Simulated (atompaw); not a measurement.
# PBE PAW (atompaw) dataset for Ca (Z = 20), scalar-relativistic all-electron reference.

```json
{
  "Element": "Ca (Z = 20)",
  "Generator": "atompaw 4.2.0.5",
  "Type": "PAW",
  "Functional": "PBE",
  "Relativity": "scalar-relativistic",
  "Frozen core": "[Ar]",
  "Valence charge": "2",
  "Reference configuration": "3d0 4s2 4p0",
  "Partial waves": "4s (bound): rc 2.80 bohr; 4s channel at 1.9 Ry: rc 3.00 bohr; 4p (bound, empty): rc 3.00 bohr; 4p channel at 0.55 Ry: rc 3.00 bohr; 3d (bound, empty): rc 2.00 bohr; 3d channel at 1.7 Ry: rc 3.00 bohr",
  "Local potential": "vpsmatchnc scheme with l = 3 at 0 Ry, radius 2.70 bohr",
  "Core correction": "smooth core density matched at 2.30 bohr",
  "Augmentation charge": "besselshape compensation charge, radius 2.40 bohr; PAW radius 3.00 bohr; waves and projectors: custom rrkj vanderbiltortho"
}
```

What the tests gave:

```
Cutoffs needed                                           : 6 Ry and 6 Ry (the cutoffs (Ry, on a coarse ladder) from which the occupation-weighted sum of valence levels, in a spherical-Bessel basis at the reference potential, stays within 10 and 1 mRy of its value at 400 Ry) The cutoffs count occupied waves only; the empty 3d level needs 18 Ry at the loose tolerance.
Ghost test                                               : ghost states, extra bound levels that the all-electron valence spectrum of the same l lacks: s at -31.8 eV, p at -19.8 eV; a true bound ghost makes a file unfit for plane-wave use (spherical-Bessel basis up to 400 Ry, 20 bohr box)
Lowest eigenvalue of the overlap operator                : 0.45 (s channel)
Overlap eigenvalues printed by atompaw (projector basis) : 0.0115, 0.88, 1.2, 158, 219, 8.62e+03
Share of each valence orbital outside the PAW sphere     : 4s 74 %, 4p 90 %, 3d 26 %
```

Generation and tests took about 7.4 s on one core of a shared server CPU.
